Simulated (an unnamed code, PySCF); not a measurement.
Molecule: InF (charge 0, triplet). This is an excited state; the ground state of InF is a closed-shell singlet. 
Coordinates optimised at B3LYP-D3(BJ)/def2-TZVP (unnamed code):
```xyz
2

In     0.0000     0.0000    -0.3080
F      0.0000     0.0000     1.6767
```
Charge 0, spin multiplicity 3.

Quantity: vertical ionisation energy (to the doublet state of charge +1; each state is the SCF solution reached for its spin), in eV. Cores are frozen in MP2, double hybrids, RPA and coupled cluster. Open shells: UHF or UKS. Spin-orbit coupling is left out. The frozen core is the preceding noble-gas configuration, with the filled d and f shells of earlier blocks. Elements after Kr use the def2 effective core potentials (scalar-relativistic). Basis-set limits of correlation are two-point, X^-3; Hartree-Fock from the larger set.

```csv
level,program,vertical ionisation energy (eV)
PBE0/def2-TZVPD,unnamed code,6.24
M06-2X/def2-TZVPD,PySCF,6.27
wB97M-V/def2-TZVPD,unnamed code,6.22
MP2/def2-TZVPPD,unnamed code,6.22
"MP2/CBS(def2-TZVPPD,def2-QZVPPD)",unnamed code,6.24
RI-MP2/def2-TZVPPD,unnamed code,6.22
RI-MP2/def2-QZVPPD,unnamed code,6.23
"RI-MP2/CBS(def2-TZVPPD,def2-QZVPPD)",unnamed code,6.24
CCSD/def2-TZVPPD,unnamed code,6.23
"CCSD(T)/CBS(def2-TZVPPD,def2-QZVPPD)",unnamed code,6.24
```

For comparison, minus the highest occupied orbital energy (PySCF): 6.54 eV at HF/def2-TZVPD, 3.36 eV at BP86/def2-TZVPD, 4.98 eV at M06-2X/def2-TZVPD.
